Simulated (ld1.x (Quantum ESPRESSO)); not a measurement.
## Pu (Z = 94), RRKJ: configuration errors across variants

plutonium, norm-conserving RRKJ (Kleinman–Bylander form), made with ld1.x (Quantum ESPRESSO) 7.5 (PBE, scalar-relativistic). Core [Xe] 4f14 5d10, reference 5f6 6s2 6p6 6d0 7s2 7p0. Waves: 6p (bound): rc 2.15 bohr; 6d (bound, empty): rc 3.90 bohr; 5f (bound): rc 1.70 bohr; 6s (bound): rc 1.85 bohr. Local part: the s channel. Core correction: none. rho0 = 0.01.

Occupied shells without a wave of their own: 7s. They enter only through the test configuration that unscreens the potential.

All-electron excitation energies from the reference (eV): (1) 5f6 6s2 6p6 6d0 7s1 7p0 6.327; (2) 5f6 6s2 6p6 6d0 7s0 7p0 18.047; (3) 5f5 6s2 6p6 6d0 7s0 7p0 39.710; (4) 5f5 6s2 6p6 6d1 7s2 7p0 1.826; (5) 5f6 6s2 6p5 6d0 7s2 7p0 26.879; (6) 5f6 6s2 6p6 6d0 7s1 7p1 3.004; (7) 5f5 6s2 6p6 6d1 7s1 7p0 8.751.

For the base: The 7s level has no wave, so the channel is fitted at the deeper level alone: the likely source of the large errors.

Errors AE − PS in meV (a dash: test not solved or not reliable):

```csv
change,(1),(2),(3),(4),(5),(6),(7),bound ghosts
base,-340,-886,-1326,+39,-41,-263,-401,none
wave 5f (bound): rc 1.70 bohr becomes 5f (bound): rc 1.08 bohr,-340,-887,-1349,+3.8,-54,-263,-437,none
wave 5f (bound): rc 1.70 bohr becomes 5f (bound): rc 1.40 bohr,-340,-886,-1343,+12,-50,-263,-429,none
wave 5f (bound): rc 1.70 bohr becomes 5f (bound): rc 1.54 bohr,-340,-886,-1337,+22,-46,-263,-419,none
wave 5f (bound): rc 1.70 bohr becomes 5f (bound): rc 2.00 bohr,-339,-885,-1296,+89,-35,-262,-351,none
wave 5f (bound): rc 1.70 bohr becomes 5f (bound): rc 2.36 bohr,-338,-882,-1223,+202,-46,-262,-241,none
wave 5f (bound): rc 1.70 bohr becomes 5f (bound): rc 2.48 bohr,-338,-881,-1192,+247,-55,-262,-197,none
```

(1) Give the same row for: wave 5f (bound): rc 1.70 bohr becomes 5f (bound): rc 1.84 bohr.

Results:

(1) -339, -885, -1314, +60, -37, -263, -380; bound ghosts: none.

Cost: 8 timed runs behind this took 2.5 s of wall time each, on one thread (processor not recorded).
